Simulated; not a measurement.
Task: Spin polarisation of the 6p3 shell in neutral bismuth. Start: [Hg] 6p(up 1.5, down 1.5); electrons of 6p are moved from spin down to spin up, other shells keep equal spins. Calculated with a radial shooting solver on a logarithmic mesh with Libxc functionals: scalar-relativistic Kohn-Sham, PBEsol, spin-polarised, spherical densities, finite nucleus; Fermi nuclear charge, rms radius of each element as measured or else 0.836 A^(1/3) + 0.57 fm. Estimate the energy gained and the exchange splitting at a moment of 3 Bohr magnetons.

Result: At moment 3 the spin-polarisation energy is -1.379 eV and the 6p exchange splitting 1.881 eV, that is 0.627 eV per Bohr magneton; E = -I m^2/4 would give I = 0.613 eV.

Of two timed runs behind this, the shorter took 0.27 s of wall time and the longer 0.28 s, on one thread (processor not recorded).
